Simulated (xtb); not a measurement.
xtb input:

```bash
xtb mol.xyz --gfn 2 --sp --chrg 0 --uhf 0
```
mol.xyz:
```
5

Zn    -0.00008980     0.00825935     0.00149559
O      1.15322027     0.17235594    -1.33933898
H      1.89052631     0.76562089    -1.16732344
O     -1.15147916    -0.33250027     1.31034033
H     -1.90176129     0.26775330     1.35444500
```

Which total energy does the run end on?

-9.67855 Eh (GFN2-xTB).
